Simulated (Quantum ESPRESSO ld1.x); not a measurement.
All-electron atom: the californium ion Cf10+ in [Hg] 5f6 6p2. Method: scalar-relativistic Kohn-Sham, revPBE, spin-unpolarised, spherical densities, point nucleus; computed with ld1.x of Quantum ESPRESSO 7.5.

Radial electron density D(r) = 4 pi r^2 rho(r):

r (bohr),D(r) (e/bohr)
0.0005121,13.70
0.0005914,16.48
0.000683,19.78
0.0007888,23.67
0.000911,28.23
0.001052,33.54
0.001205,39.31
0.001392,46.28
0.001608,54.16
0.001857,62.95
0.002144,72.61
0.002476,82.99
0.00286,93.89
0.003303,105.0
0.003814,115.8
0.004405,125.8
0.005047,133.8
0.005829,140.3
0.006731,144.1
0.007774,144.8
0.008978,142.4
0.01037,137.7
0.01197,132.0
0.01383,127.2
0.01597,125.7
0.01844,129.7
0.0213,140.1
0.0244,155.1
0.02818,173.3
0.03255,188.9
0.03759,196.4
0.04341,192.6
0.05014,179.4
0.0579,163.8
0.06687,155.7
0.07723,161.0
0.08919,176.6
0.1022,189.6
0.118,188.0
0.1363,167.2
0.1574,138.9
0.1818,122.1
0.2099,125.6
0.2424,138.4
0.28,139.9
0.3234,119.9
0.3735,87.98
0.4313,61.85
0.4941,50.56
0.5707,48.11
0.659,45.82
0.7611,39.02
0.879,29.55
1.015,20.72
1.172,13.85
1.354,8.649
1.564,4.747
1.806,2.150
2.069,0.8185
2.389,0.2241
2.759,0.04378
3.187,0.005745
3.68,0.0004776

D(r) has 4 maxima, at r = 0.00747, 0.0385, 0.109, 0.265 bohr, and minima at 0.0156, 0.0680, 0.189 bohr, inside which lie 1.82, 10.73, 30.13 electrons.

Run time: the calculation behind this took 0.88 s (wall time) on one thread of Intel Xeon at 2.6 GHz. The host was shared with other jobs, which can slow a run.
